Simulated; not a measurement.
The uranium ion U65+, 27 electrons, occupied as [Ar] 3d9.

Method: Dirac Kohn-Sham, PBE, spin-unpolarised, spherical densities, point nucleus; open shells fill j = l - 1/2 first; computed with a radial shooting solver on a logarithmic mesh with Libxc functionals.

Energy parts (eV):
total: -657506.23
kinetic: 825660.32
electron-nucleus: -1569455.40
Hartree: 94813.60
exchange-correlation: -8524.75

Orbitals (lengths in bohr, moments of r in powers of bohr; <r^-3> diverges for s and p1/2; r(max) is where P^2 peaks):
orbital  occ.  eigenvalue (eV)    r(max)      <r>  <r^-3>
1s1/2       2        -120190.6  0.008109  0.01363       -
2s1/2       2        -25876.85   0.04843  0.05631       -
2p1/2       2        -25126.08   0.03457  0.04560       -
2p3/2       4        -21268.73   0.04346  0.05575   35620
3s1/2       2        -9425.044    0.1351   0.1435       -
3p1/2       2        -9101.445    0.1249   0.1345       -
3p3/2       4        -8158.915    0.1417   0.1512    9454
3d3/2       4        -7677.100    0.1084   0.1298    1692
3d5/2       5        -7480.940    0.1129   0.1347    1305
4s1/2       0        -4763.096    0.2806   0.2803       -
4p1/2       0        -4621.901    0.2740   0.2742       -
4p3/2       0        -4280.251    0.2992   0.2971    3570
4d3/2       0        -4077.830    0.2795   0.2811   648.6
4d5/2       0        -4004.974    0.2861   0.2873   492.6

The highest occupied level is 3d5/2 at -7480.9 eV. The density falls to 0.001 e/bohr^3 at r = 0.51 bohr.

The calculation behind this took 0.08 s on one thread (processor not recorded).
